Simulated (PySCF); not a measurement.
## TDDFT excited states: C2H3AuOSe

Species: Au(CO)(SeMe), C2H3AuOSe (singlet state).
Cartesian coordinates in Å at the PBE0-D3(BJ)/def2-SVP level; atoms count from 1:
```xyz
8
C2H3AuOSe angstrom
Au     0.4913   -1.0200    1.0376
C      0.4361   -1.1695    2.9730
O      0.3928   -1.2389    4.1027
Se     0.5728   -0.8727   -1.3494
C     -0.3464    0.8378   -1.6318
H     -1.3584    0.8208   -1.2093
H     -0.4164    0.9744   -2.7194
H      0.2282    1.6682   -1.2035
```

Level of theory: TDDFT CAM-B3LYP/def2-SVPD, vertical, gas phase, core orbitals frozen in the response, def2 core potentials past Kr (PySCF 2.14.0, density-fitted response routines). Spin–orbit coupling is left out.

```csv
state,λ (nm),E (eV),f,"main configurations (H = HOMO, L = LUMO)"
S1,395.9,3.13,0.0001,H→L (96%)
S2,325.2,3.81,0.133,H→L+1 (94%)
S3,270.3,4.59,0.031,H-1→L (90%)
S4,262.5,4.72,0.011,H-1→L+1 (88%)
S5,250.7,4.95,0.034,"H→L+2 (73%), H→L+3 (16%)"
S6,237.8,5.21,0.012,"H→L+3 (75%), H→L+2 (12%)"
S7,219.2,5.66,0.052,"H-2→L (48%), H-3→L (38%)"
S8,213.9,5.80,0.0090,"H-2→L+1 (60%), H-3→L+1 (21%)"
S9,209.6,5.92,0.0053,"H-4→L (79%), H-5→L+1 (13%)"
S10,209.5,5.92,0.0082,"H-5→L (81%), H-4→L+1 (14%)"
```

Triplets, Tamm–Dancoff:

| state | E (eV) | λ (nm) | main configurations (H = HOMO, L = LUMO) |
| --- | --- | --- | --- |
| T1 | 3.05 | 407.1 | H→L (94%) |
| T2 | 3.16 | 391.9 | H→L+1 (96%) |
| T3 | 4.23 | 293.1 | H-1→L (89%) |
| T4 | 4.43 | 279.7 | H-1→L+1 (78%) |

The lowest singlet comes at 396 nm (302 kJ/mol) in the visible; it is dark (f under 0.0005); its leading configuration is HOMO→LUMO (96%). The most intense listed level is S2 at 3.81 eV (325 nm, f = 0.133), 0.68 eV above S1. S9/S10 lie within about 0.01 eV of each other. For S1 the Löwdin share of gold is 8% in HOMO and 27% in LUMO; for S2 the Löwdin share of gold is 8% in HOMO and 24% in LUMO+1. Weighted by f, the mean energy of these states is 4.60 eV. Of the 10 states listed, 6 reach f = 0.01 and 1 stays under 0.0005. Orbital energies (eV): HOMO-3 -10.98, HOMO-2 -10.29, HOMO-1 -8.69, HOMO -7.17, LUMO -1.32, LUMO+1 -1.11, LUMO+2 0.93. S1 lies in the visible range (380 to 750 nm), at 396 nm, dark in the vertical dipole picture (f under 0.0005); light of that wavelength is violet, and its complementary colour is yellow-green; a Tamm–Dancoff triplet lies at 407 nm, without intensity as long as spin–orbit coupling is left out. All these states lie below the vertical ionisation energy of 7.91 eV (ΔSCF). Orbitals of the list HOMO-3 to LUMO+2 that lie within 0.01 eV of each other are written together with a slash and their weights summed (≥ marks a lower bound); for degenerate orbitals outside that list single weights are arbitrary. Only the lowest 10 singlets were computed, as vertical energies without vibronic structure.

The run took 44 s on an x86-64 server with one thread, on a shared host.
